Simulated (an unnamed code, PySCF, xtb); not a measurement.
Reaction R1 → P1, each structure at its B3LYP-D3(BJ)/def2-TZVP stationary point, reached from a drawn start; harmonic modes at that level show minima.
R1, BClH6OSn (SMILES B[O][SnH3].Cl) (charge 0, multiplicity 1, Z-matrix in Å and degrees):
```
O
B 1 1.3453
H 2 1.1965 1 118.05
H 2 1.2016 3 121.39 1 -179.99
Sn 1 2.0259 2 127.83 3 -180.00
H 5 1.6996 1 103.63 2 -120.31
H 5 1.6996 6 114.40 1 112.12
H 5 1.7038 6 114.38 7 134.67
H 1 1.7622 2 123.26 3 0.01
Cl 9 1.3125 1 166.10 2 -179.99
```
P1, BClH6OSn (SMILES BO.[Cl][SnH3]) (charge 0, multiplicity 1):
```xyz
10

Sn    -1.1499    -1.5146     1.0865
H     -1.6652    -2.8604     2.0008
H     -1.6736    -1.5795    -0.5282
H     -1.4337    -0.0377     1.8764
Cl     1.2185    -1.7683     1.0129
B      0.9182     1.9124    -1.3188
H      0.1088     2.6846    -1.7330
H      2.0907     2.0413    -1.5203
O      0.4552     0.8678    -0.6010
H      1.1310     0.2545    -0.2753
```

P less R. No zero-point or thermal terms; no spin–orbit coupling. One arrangement of each flexible species, with no search for the lowest. No counterpoise correction.

Programs: unnamed code (Gaussian basis) for Hartree–Fock, density functionals and correlated methods; PySCF for the D3/D4 terms; xtb for the GFN methods. All values are computed, each at the level named. Elements past Kr take the def2 small-core potentials, without spin–orbit coupling.

One of these levels gives -0.570 eV for the reaction energy. Name it.
(A) BLYP-D4/def2-TZVPPD
(B) PBE/def2-TZVPPD
(C) GFN1-xTB

A, BLYP-D4/def2-TZVPPD. The others give -0.823 (GFN1-xTB), -0.634 (PBE/def2-TZVPPD)

The unnamed code is an electronic-structure program.
